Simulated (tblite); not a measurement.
Task: What does the GFN2-xTB structure of `[SiH2]1C=C[SiH2]C(C(C)=S)=C1` look like in three dimensions?

Result: 
```xyz
19
C6H10SSi2 angstrom
C     -3.068   -0.128    0.077
C     -1.889    0.765   -0.121
S     -2.113    2.367   -0.396
C     -0.537    0.266   -0.074
C     -0.255   -1.050   -0.090
Si     1.467   -1.806   -0.053
C      2.741   -0.450    0.178
C      2.465    0.851    0.181
Si     0.773    1.641   -0.059
H     -2.988   -0.655    1.028
H     -3.985    0.456    0.066
H     -3.118   -0.873   -0.717
H     -1.075   -1.759   -0.148
H      1.688   -2.523   -1.318
H      1.509   -2.759    1.068
H      3.769   -0.772    0.318
H      3.278    1.557    0.321
H      0.792    2.342   -1.346
H      0.534    2.539    1.076
```

Orientation and origin are arbitrary. Atoms count from 1 in this order. The 4 C–Si bonds span 1.874 Å (Si6–C7, drawn single) to 1.899 Å (C4–Si9, drawn single), a spread of 0.025 Å. Si9 (SiH2 silicon) is tetrahedral (angles from 107.5° to 112.9°). The 6-membered ring C4–C5–Si6–C7–C8–Si9 has internal angles of 108.5° to 126.6°; it is slightly puckered (a soft mode that the optimisation may not have finished), 0.05 Å rms from its mean plane, widest ring torsion 8°. The C–C distances run from 1.331 Å (C7=C8, drawn double) to 1.492 Å (C1–C2, drawn single), a spread of 0.161 Å.

Bonds between heavy atoms (Å): C1–C2 1.492, C2=S3 1.640, C2–C4 1.442, C4=C5 1.346, C5–Si6 1.881, Si6–C7 1.874, C7=C8 1.331, C8–Si9 1.883, C4–Si9 1.899.

The geometry is computed with GFN2-xTB (gas phase).

Point group: C1 (no symmetry element, even within 0.4 Å). Its GFN2-xTB frequencies are all real (lowest 16 cm⁻¹). One conformer, not necessarily the lowest (C1–C2–C4–C5 12°, C4–C5–Si6–C7 5°, C5–Si6–C7–C8 -6°, C7–C8–Si9–C4 8°, C2–C4–Si9–C8 174°). 3 starts were optimised and ended at 0.00, 0.03 and 1.50 kcal/mol (GFN2-xTB); the lowest of these is shown.

Wall time of the runs with 19 atoms in the input: GFN2-xTB harmonic vibrations run, 0.94 s; GFN2-xTB geometry optimisation, 1.4 s. They ran on one thread of Arm Neoverse V2. The times give a sense of scale, and aren't a controlled comparison. The hosts were shared with other jobs, which can slow a run.
